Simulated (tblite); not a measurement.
A geometry optimisation, step by step.

C5H4N2O.
SMILES with atom numbers: `[CH3:1][C@H:2]1[O:3][C:4]1([C:5]#[N:6])[C:7]#[N:8]` (hydrogens: H9, H10, H11 on C1; H12 on C2)

Computed with GFN2-xTB (tblite), gas phase: L-BFGS steps from a force-field or distance-geometry start until the largest atomic force falls under 0.01 eV/Å. 14 of its 85 geometries are shown.

Step 0: E = -612.6895 eV, largest atomic force 3.069 eV/Å
```
atom  x, y, z in Å  |  force x, y, z in eV/Å
C1     -1.478    0.280    0.355   -1.020  -0.169   1.425
C2     -0.552   -0.619   -0.390    0.743  -0.548   0.462
O3      0.125   -0.249   -1.522   -0.905   0.301  -2.126
C4      0.865   -0.062   -0.404    0.971  -0.279   1.471
C5      1.064    1.334    0.006    0.617   1.803   0.631
N6      1.216    2.451    0.306   -0.401  -2.942  -0.775
C7      1.876   -1.042   -0.057    0.908  -0.071   0.041
N8      2.681   -1.816    0.228   -0.905   0.750  -0.252
H9     -0.863    0.811    1.138   -1.056  -0.249  -0.685
H10    -2.223   -0.369    0.900    0.600   0.816  -0.573
H11    -2.019    1.006   -0.266    0.294  -0.258   0.159
H12    -0.690   -1.725   -0.321    0.155   0.846   0.222
```

Step 6: E = -613.0047 eV, largest atomic force 0.434 eV/Å
```
atom  x, y, z in Å  |  force x, y, z in eV/Å
C1     -1.501    0.261    0.375   -0.187   0.145   0.183
C2     -0.516   -0.597   -0.359   -0.035  -0.018  -0.054
O3      0.088   -0.211   -1.550   -0.102   0.061   0.010
C4      0.880   -0.082   -0.396    0.237  -0.040  -0.100
C5      1.098    1.279    0.011    0.073  -0.293  -0.079
N6      1.210    2.378    0.288    0.126   0.382   0.163
C7      1.924   -1.006   -0.086   -0.033  -0.099  -0.257
N8      2.670   -1.810    0.229    0.270  -0.092   0.064
H9     -0.953    0.821    1.125   -0.127   0.215   0.268
H10    -2.234   -0.345    0.887   -0.194  -0.138  -0.054
H11    -1.998    0.980   -0.259   -0.124   0.050  -0.287
H12    -0.665   -1.668   -0.291    0.098  -0.174   0.143
```

Step 13: E = -613.0915 eV, largest atomic force 0.376 eV/Å
```
atom  x, y, z in Å  |  force x, y, z in eV/Å
C1     -1.538    0.279    0.390   -0.087  -0.022   0.025
C2     -0.503   -0.572   -0.299   -0.015  -0.046  -0.071
O3      0.039   -0.194   -1.525    0.046  -0.055   0.022
C4      0.908   -0.096   -0.425    0.079   0.038   0.053
C5      1.171    1.257    0.001   -0.044  -0.364  -0.083
N6      1.258    2.348    0.321    0.157   0.252   0.108
C7      1.952   -1.056   -0.175    0.009   0.173   0.149
N8      2.739   -1.793    0.206   -0.049   0.049  -0.231
H9     -1.094    0.882    1.180    0.022   0.022  -0.020
H10    -2.297   -0.353    0.836   -0.075  -0.072  -0.008
H11    -2.015    0.948   -0.319    0.008   0.058  -0.094
H12    -0.618   -1.651   -0.216   -0.050  -0.032   0.152
```

Step 19: E = -613.1461 eV, largest atomic force 0.219 eV/Å
```
atom  x, y, z in Å  |  force x, y, z in eV/Å
C1     -1.598    0.282    0.368    0.023  -0.026  -0.078
C2     -0.511   -0.573   -0.236   -0.007  -0.035   0.036
O3      0.030   -0.261   -1.483   -0.052  -0.030   0.087
C4      0.893   -0.081   -0.391   -0.001  -0.023   0.121
C5      1.222    1.258    0.007   -0.202   0.026   0.079
N6      1.418    2.319    0.381    0.105   0.084  -0.020
C7      1.965   -1.013   -0.171    0.072  -0.046  -0.202
N8      2.809   -1.758    0.016    0.039  -0.031   0.051
H9     -1.222    0.912    1.177   -0.012  -0.096  -0.069
H10    -2.376   -0.373    0.756   -0.004   0.149  -0.010
H11    -2.019    0.930   -0.398   -0.021   0.013   0.023
H12    -0.610   -1.643   -0.052    0.062   0.016  -0.018
```

Step 26: E = -613.1597 eV, largest atomic force 0.088 eV/Å
```
atom  x, y, z in Å  |  force x, y, z in eV/Å
C1     -1.611    0.280    0.355    0.009  -0.015   0.006
C2     -0.512   -0.587   -0.213   -0.047  -0.002  -0.020
O3      0.027   -0.275   -1.459   -0.063  -0.013   0.007
C4      0.886   -0.080   -0.366   -0.026  -0.010   0.028
C5      1.206    1.263    0.031    0.018   0.033   0.009
N6      1.468    2.318    0.382   -0.017   0.016  -0.006
C7      1.978   -1.001   -0.196    0.063  -0.055   0.026
N8      2.825   -1.748   -0.028   -0.007   0.028  -0.018
H9     -1.243    0.905    1.167    0.000  -0.008  -0.002
H10    -2.408   -0.351    0.736   -0.007   0.028  -0.013
H11    -2.016    0.930   -0.419    0.064  -0.021   0.004
H12    -0.598   -1.655   -0.016    0.012   0.019  -0.022
```

Step 32: E = -613.1614 eV, largest atomic force 0.070 eV/Å
```
atom  x, y, z in Å  |  force x, y, z in eV/Å
C1     -1.610    0.278    0.357    0.003   0.016  -0.008
C2     -0.516   -0.592   -0.208    0.009  -0.006   0.015
O3      0.019   -0.275   -1.452    0.032  -0.007  -0.014
C4      0.882   -0.083   -0.358   -0.013  -0.005  -0.012
C5      1.204    1.263    0.035    0.006   0.050   0.020
N6      1.465    2.321    0.376   -0.030  -0.058  -0.024
C7      1.978   -1.002   -0.195    0.020  -0.001  -0.004
N8      2.833   -1.742   -0.037   -0.003   0.011  -0.006
H9     -1.241    0.901    1.170   -0.005  -0.004   0.024
H10    -2.422   -0.339    0.731    0.002  -0.003  -0.012
H11    -1.993    0.929   -0.425    0.002   0.026   0.005
H12    -0.597   -1.661   -0.019   -0.023  -0.018   0.016
```

Step 39: E = -613.1640 eV, largest atomic force 0.072 eV/Å
```
atom  x, y, z in Å  |  force x, y, z in eV/Å
C1     -1.603    0.288    0.357   -0.036  -0.005   0.008
C2     -0.518   -0.605   -0.193    0.002   0.021   0.015
O3      0.020   -0.302   -1.441   -0.013   0.010  -0.003
C4      0.879   -0.098   -0.346    0.008   0.000  -0.025
C5      1.188    1.255    0.036   -0.009  -0.041  -0.026
N6      1.435    2.321    0.362   -0.005   0.025   0.013
C7      1.992   -0.999   -0.198   -0.051   0.019  -0.003
N8      2.867   -1.721   -0.071    0.055  -0.041   0.022
H9     -1.255    0.881    1.203    0.045  -0.034  -0.029
H10    -2.443   -0.315    0.687   -0.043  -0.009  -0.026
H11    -1.938    0.966   -0.425   -0.004   0.033   0.027
H12    -0.623   -1.671    0.003    0.051   0.021   0.025
```

Step 45: E = -613.1684 eV, largest atomic force 0.118 eV/Å
```
atom  x, y, z in Å  |  force x, y, z in eV/Å
C1     -1.596    0.299    0.360    0.026  -0.008   0.005
C2     -0.521   -0.612   -0.184   -0.008  -0.017  -0.046
O3      0.015   -0.332   -1.438   -0.016  -0.023  -0.006
C4      0.880   -0.120   -0.349    0.011   0.020  -0.003
C5      1.168    1.240    0.022   -0.016  -0.078  -0.058
N6      1.366    2.318    0.341    0.046   0.102   0.039
C7      2.006   -1.007   -0.201   -0.008  -0.005   0.005
N8      2.905   -1.700   -0.081   -0.077   0.034   0.012
H9     -1.243    0.830    1.242   -0.057  -0.047   0.044
H10    -2.477   -0.283    0.618    0.036   0.040   0.002
H11    -1.870    1.039   -0.391    0.034  -0.020  -0.007
H12    -0.631   -1.673    0.034    0.030   0.003   0.013
```

Step 52: E = -613.1763 eV, largest atomic force 0.354 eV/Å
```
atom  x, y, z in Å  |  force x, y, z in eV/Å
C1     -1.567    0.319    0.367   -0.113   0.045   0.043
C2     -0.526   -0.640   -0.152    0.020  -0.043  -0.031
O3     -0.025   -0.446   -1.435    0.006   0.128   0.077
C4      0.865   -0.144   -0.387   -0.035   0.012   0.058
C5      1.110    1.230   -0.036    0.035   0.151  -0.131
N6      1.259    2.314    0.293    0.051  -0.085  -0.031
C7      2.017   -0.990   -0.222    0.165  -0.090   0.017
N8      2.953   -1.637   -0.100   -0.214   0.096   0.008
H9     -1.304    0.631    1.385   -0.118  -0.005  -0.234
H10    -2.552   -0.158    0.395    0.242   0.069  -0.053
H11    -1.619    1.199   -0.288    0.032  -0.229   0.268
H12    -0.609   -1.679    0.155   -0.072  -0.049   0.010
```

Step 58: E = -613.1912 eV, largest atomic force 0.123 eV/Å
```
atom  x, y, z in Å  |  force x, y, z in eV/Å
C1     -1.563    0.300    0.378   -0.028   0.000   0.008
C2     -0.517   -0.643   -0.154   -0.023   0.023   0.011
O3     -0.043   -0.432   -1.445    0.020   0.015   0.048
C4      0.858   -0.118   -0.412    0.024  -0.009   0.044
C5      1.111    1.258   -0.073    0.039  -0.019  -0.002
N6      1.302    2.325    0.287    0.025   0.033  -0.074
C7      2.000   -0.971   -0.227    0.087  -0.083   0.024
N8      2.901   -1.653   -0.053   -0.086   0.071  -0.027
H9     -1.325    0.603    1.396   -0.021  -0.054   0.008
H10    -2.541   -0.173    0.370    0.003  -0.026  -0.019
H11    -1.595    1.189   -0.250   -0.029   0.019   0.020
H12    -0.587   -1.686    0.156   -0.011   0.031  -0.041
```

Step 65: E = -613.2060 eV, largest atomic force 0.503 eV/Å
```
atom  x, y, z in Å  |  force x, y, z in eV/Å
C1     -1.604    0.288    0.394    0.232  -0.133  -0.044
C2     -0.516   -0.612   -0.115    0.024  -0.124  -0.127
O3     -0.038   -0.418   -1.405    0.000   0.106  -0.091
C4      0.862   -0.102   -0.371    0.064  -0.012   0.017
C5      1.177    1.275   -0.105    0.003   0.503   0.011
N6      1.416    2.371    0.126   -0.069  -0.441  -0.077
C7      1.993   -0.974   -0.206    0.204  -0.116   0.052
N8      2.900   -1.658   -0.074   -0.129   0.067   0.004
H9     -1.472    0.441    1.457   -0.047   0.119   0.196
H10    -2.554   -0.195    0.221   -0.283  -0.043  -0.028
H11    -1.582    1.237   -0.130    0.009   0.130   0.015
H12    -0.583   -1.656    0.181   -0.007  -0.055   0.073
```

Step 71: E = -613.2182 eV, largest atomic force 0.052 eV/Å
```
atom  x, y, z in Å  |  force x, y, z in eV/Å
C1     -1.594    0.271    0.410    0.001   0.051   0.008
C2     -0.510   -0.618   -0.132    0.009   0.009   0.026
O3     -0.036   -0.399   -1.420    0.006  -0.033   0.010
C4      0.865   -0.092   -0.382   -0.016   0.002  -0.020
C5      1.165    1.293   -0.139    0.003  -0.022  -0.014
N6      1.411    2.391    0.060   -0.003   0.015   0.017
C7      1.991   -0.969   -0.193   -0.006   0.021  -0.010
N8      2.873   -1.673   -0.021    0.018  -0.006   0.007
H9     -1.494    0.370    1.490   -0.015  -0.028  -0.031
H10    -2.563   -0.168    0.183   -0.003   0.026   0.012
H11    -1.538    1.260   -0.043    0.002  -0.026   0.010
H12    -0.569   -1.665    0.162    0.005  -0.008  -0.015
```

Step 78: E = -613.2199 eV, largest atomic force 0.064 eV/Å
```
atom  x, y, z in Å  |  force x, y, z in eV/Å
C1     -1.591    0.273    0.415   -0.002  -0.004   0.007
C2     -0.508   -0.619   -0.125   -0.012   0.002  -0.005
O3     -0.043   -0.418   -1.420    0.009   0.009  -0.006
C4      0.865   -0.094   -0.393   -0.012   0.001   0.001
C5      1.162    1.294   -0.164   -0.002   0.051   0.027
N6      1.400    2.393    0.041   -0.009  -0.060  -0.020
C7      1.995   -0.964   -0.195   -0.022  -0.004  -0.005
N8      2.877   -1.666   -0.012    0.019   0.006  -0.001
H9     -1.526    0.318    1.500    0.005   0.009   0.002
H10    -2.564   -0.132    0.143    0.019   0.002  -0.016
H11    -1.502    1.278    0.006    0.011  -0.013   0.004
H12    -0.563   -1.665    0.177   -0.004   0.001   0.014
```

Step 84: E = -613.2205 eV, largest atomic force 0.008 eV/Å
```
atom  x, y, z in Å  |  force x, y, z in eV/Å
C1     -1.589    0.275    0.417    0.000   0.001  -0.002
C2     -0.511   -0.624   -0.119    0.001  -0.001   0.000
O3     -0.047   -0.427   -1.415   -0.003  -0.003   0.003
C4      0.862   -0.100   -0.391    0.001   0.000  -0.001
C5      1.156    1.290   -0.166   -0.003  -0.002   0.000
N6      1.391    2.391    0.029    0.003  -0.003   0.000
C7      1.998   -0.963   -0.198   -0.001  -0.001   0.004
N8      2.890   -1.653   -0.020    0.000   0.003  -0.002
H9     -1.543    0.302    1.504   -0.003   0.005  -0.002
H10    -2.562   -0.110    0.117    0.000  -0.003   0.000
H11    -1.476    1.284    0.026   -0.001   0.006   0.005
H12    -0.569   -1.667    0.191    0.005  -0.002  -0.005
```

Q: Summarise the path.

A: The energy falls by 12.24 kcal/mol from step 0 to step 84; nine tenths of that is first reached at step 44. It rises by more than 0.2 meV at step 1. The largest force goes from 3.069 to 0.008 eV/Å. Among the bonds O3–C4 changes most, from 1.353 to 1.408 Å; the atoms move by 0.489 Å rms after alignment.

Q: Follow the three bonds and two angles with the largest change from start to end.

A: 
```json
{"step": "0", "E above end (kcal/mol)": "12.24", "largest force (eV/Å)": "3.069", "O3–C4 (Å)": "1.353", "C1–H10 (Å)": "1.129", "C1–H9 (Å)": "1.128", "C1–C2–C4 (°)": "111.2", "C2–C4–C7 (°)": "113.6"}
{"step": "4", "E above end (kcal/mol)": "6.16", "largest force (eV/Å)": "1.056", "O3–C4 (Å)": "1.403", "C1–H10 (Å)": "1.086", "C1–H9 (Å)": "1.091", "C1–C2–C4 (°)": "113.3", "C2–C4–C7 (°)": "115.5"}
{"step": "7", "E above end (kcal/mol)": "4.66", "largest force (eV/Å)": "0.455", "O3–C4 (Å)": "1.407", "C1–H10 (Å)": "1.082", "C1–H9 (Å)": "1.086", "C1–C2–C4 (°)": "115.8", "C2–C4–C7 (°)": "117.3"}
{"step": "11", "E above end (kcal/mol)": "3.31", "largest force (eV/Å)": "0.372", "O3–C4 (Å)": "1.405", "C1–H10 (Å)": "1.089", "C1–H9 (Å)": "1.093", "C1–C2–C4 (°)": "119.7", "C2–C4–C7 (°)": "118.0"}
{"step": "15", "E above end (kcal/mol)": "2.66", "largest force (eV/Å)": "0.411", "O3–C4 (Å)": "1.405", "C1–H10 (Å)": "1.082", "C1–H9 (Å)": "1.088", "C1–C2–C4 (°)": "120.9", "C2–C4–C7 (°)": "116.7"}
{"step": "18", "E above end (kcal/mol)": "1.87", "largest force (eV/Å)": "0.553", "O3–C4 (Å)": "1.403", "C1–H10 (Å)": "1.087", "C1–H9 (Å)": "1.092", "C1–C2–C4 (°)": "122.0", "C2–C4–C7 (°)": "117.5"}
{"step": "22", "E above end (kcal/mol)": "1.47", "largest force (eV/Å)": "0.122", "O3–C4 (Å)": "1.407", "C1–H10 (Å)": "1.086", "C1–H9 (Å)": "1.088", "C1–C2–C4 (°)": "122.0", "C2–C4–C7 (°)": "119.0"}
{"step": "26", "E above end (kcal/mol)": "1.40", "largest force (eV/Å)": "0.088", "O3–C4 (Å)": "1.404", "C1–H10 (Å)": "1.086", "C1–H9 (Å)": "1.089", "C1–C2–C4 (°)": "121.6", "C2–C4–C7 (°)": "118.7"}
{"step": "29", "E above end (kcal/mol)": "1.38", "largest force (eV/Å)": "0.073", "O3–C4 (Å)": "1.406", "C1–H10 (Å)": "1.086", "C1–H9 (Å)": "1.089", "C1–C2–C4 (°)": "121.2", "C2–C4–C7 (°)": "118.8"}
{"step": "33", "E above end (kcal/mol)": "1.36", "largest force (eV/Å)": "0.051", "O3–C4 (Å)": "1.406", "C1–H10 (Å)": "1.086", "C1–H9 (Å)": "1.089", "C1–C2–C4 (°)": "121.3", "C2–C4–C7 (°)": "118.9"}
{"step": "37", "E above end (kcal/mol)": "1.33", "largest force (eV/Å)": "0.163", "O3–C4 (Å)": "1.405", "C1–H10 (Å)": "1.087", "C1–H9 (Å)": "1.089", "C1–C2–C4 (°)": "120.9", "C2–C4–C7 (°)": "119.4"}
{"step": "40", "E above end (kcal/mol)": "1.29", "largest force (eV/Å)": "0.081", "O3–C4 (Å)": "1.407", "C1–H10 (Å)": "1.085", "C1–H9 (Å)": "1.089", "C1–C2–C4 (°)": "120.5", "C2–C4–C7 (°)": "120.3"}
{"step": "44", "E above end (kcal/mol)": "1.22", "largest force (eV/Å)": "0.128", "O3–C4 (Å)": "1.407", "C1–H10 (Å)": "1.087", "C1–H9 (Å)": "1.089", "C1–C2–C4 (°)": "120.6", "C2–C4–C7 (°)": "121.2"}
{"step": "47", "E above end (kcal/mol)": "1.15", "largest force (eV/Å)": "0.204", "O3–C4 (Å)": "1.407", "C1–H10 (Å)": "1.088", "C1–H9 (Å)": "1.090", "C1–C2–C4 (°)": "120.2", "C2–C4–C7 (°)": "121.3"}
{"step": "51", "E above end (kcal/mol)": "1.02", "largest force (eV/Å)": "0.264", "O3–C4 (Å)": "1.408", "C1–H10 (Å)": "1.085", "C1–H9 (Å)": "1.088", "C1–C2–C4 (°)": "119.7", "C2–C4–C7 (°)": "121.6"}
{"step": "55", "E above end (kcal/mol)": "0.82", "largest force (eV/Å)": "0.101", "O3–C4 (Å)": "1.406", "C1–H10 (Å)": "1.087", "C1–H9 (Å)": "1.090", "C1–C2–C4 (°)": "119.1", "C2–C4–C7 (°)": "121.4"}
{"step": "58", "E above end (kcal/mol)": "0.67", "largest force (eV/Å)": "0.123", "O3–C4 (Å)": "1.405", "C1–H10 (Å)": "1.087", "C1–H9 (Å)": "1.089", "C1–C2–C4 (°)": "118.6", "C2–C4–C7 (°)": "120.0"}
{"step": "62", "E above end (kcal/mol)": "0.52", "largest force (eV/Å)": "0.243", "O3–C4 (Å)": "1.406", "C1–H10 (Å)": "1.088", "C1–H9 (Å)": "1.089", "C1–C2–C4 (°)": "119.6", "C2–C4–C7 (°)": "120.4"}
{"step": "66", "E above end (kcal/mol)": "0.18", "largest force (eV/Å)": "0.142", "O3–C4 (Å)": "1.407", "C1–H10 (Å)": "1.087", "C1–H9 (Å)": "1.089", "C1–C2–C4 (°)": "121.2", "C2–C4–C7 (°)": "119.4"}
{"step": "69", "E above end (kcal/mol)": "0.09", "largest force (eV/Å)": "0.073", "O3–C4 (Å)": "1.408", "C1–H10 (Å)": "1.088", "C1–H9 (Å)": "1.088", "C1–C2–C4 (°)": "120.9", "C2–C4–C7 (°)": "118.7"}
{"step": "73", "E above end (kcal/mol)": "0.04", "largest force (eV/Å)": "0.058", "O3–C4 (Å)": "1.408", "C1–H10 (Å)": "1.089", "C1–H9 (Å)": "1.090", "C1–C2–C4 (°)": "121.0", "C2–C4–C7 (°)": "119.2"}
{"step": "77", "E above end (kcal/mol)": "0.02", "largest force (eV/Å)": "0.069", "O3–C4 (Å)": "1.408", "C1–H10 (Å)": "1.089", "C1–H9 (Å)": "1.088", "C1–C2–C4 (°)": "121.1", "C2–C4–C7 (°)": "119.0"}
{"step": "80", "E above end (kcal/mol)": "0.01", "largest force (eV/Å)": "0.032", "O3–C4 (Å)": "1.408", "C1–H10 (Å)": "1.088", "C1–H9 (Å)": "1.087", "C1–C2–C4 (°)": "121.2", "C2–C4–C7 (°)": "119.2"}
{"step": "84", "E above end (kcal/mol)": "0.00", "largest force (eV/Å)": "0.008", "O3–C4 (Å)": "1.408", "C1–H10 (Å)": "1.088", "C1–H9 (Å)": "1.088", "C1–C2–C4 (°)": "121.0", "C2–C4–C7 (°)": "119.4"}
```

What follows is the cost of the whole relaxation. The run took 0.94 s of wall time on Intel Xeon at 2.70 GHz, one thread, no GPU, on a shared host.
